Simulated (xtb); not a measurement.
Here is a job for xtb.
```
$ xtb mol.xyz --gfn 1 --uhf 2 --alpb thf --json

# file mol.xyz
3

C     -0.00086561     0.10089553     0.01170220
H     -0.97847113    -0.31231328    -0.02467531
H      0.98366479    -0.29305989    -0.04553788
```

### Question
Give the dipole moment at the level GFN1-xTB with ALPB(thf) (xtb 6.7.1).

### Answer
0.61 D

### Question
Estimate the partial charges in atom order that GFN1-xTB with ALPB(thf) returns for this input.

### Answer
C1 -0.12, H2 0.06, H3 0.06

### Question
Estimate the total energy that GFN1-xTB with ALPB(thf) returns for this input.

### Answer
-2.9755 Eh
